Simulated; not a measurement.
Consider the ligand exchange at the Si–O bond: `[SiH3]O[SiH](Br)O[SiH3]` + `C[O][Ga]([OH])[SH]` → `C[O][Ga]([SH])[O][SiH3]` + `O[SiH](Br)O[SiH3]`.

Calculated with an electronic-structure code (gas phase, PBE0-D4/def2-TZVP geometries, no zero-point term in ΔE). CCSD(T)/CBS is the MP2 limit (def2-TZVPP, def2-QZVPP) plus CCSD(T) − MP2 in def2-TZVPP, frozen cores. Functionals use def2-TZVPP. B3LYP here is the variant with VWN-RPA as its local correlation; programs differ in this. For Br, Ga outer-core shells are correlated without core-valence functions, which leaves a few kJ/mol of doubt a bond. Scalar relativity is left out up to krypton. One conformer a species, not always the lowest.

| level | ΔE (eV) |
| --- | --- |
| r2SCAN-D4 | 0.05 |
| B3LYP-D4 | 0.07 |
| r2SCAN | 0.05 |
| CCSD/def2-TZVPP | 0.04 |

Question: What does CCSD(T)/CBS give? (Best estimate.)

Answer: the program gave: +0.07 eV. The listed levels differ from it by -0.02, 0.00, -0.02, -0.03 eV.

Largest T1 diagnostic among the species: 0.014.

CCSD(T)/CBS has its own doubt, a few kJ/mol and more with outer-core shells, so smaller differences from it don't rank the levels.

Wall-clock times of runs on species here (10 to 13 atoms): PBE0-D4/def2-TZVPP single point (4 runs), 2 to 6 s each on 2 to 4 threads, plus one NVIDIA H100 GPU for 2 of the runs; PBE0-D4/def2-TZVP vibrational analysis, 3 min on 4 threads. They ran on AMD EPYC 7B13 or AMD EPYC 7R13. The hosts and some GPUs were shared, and the program was a development build.
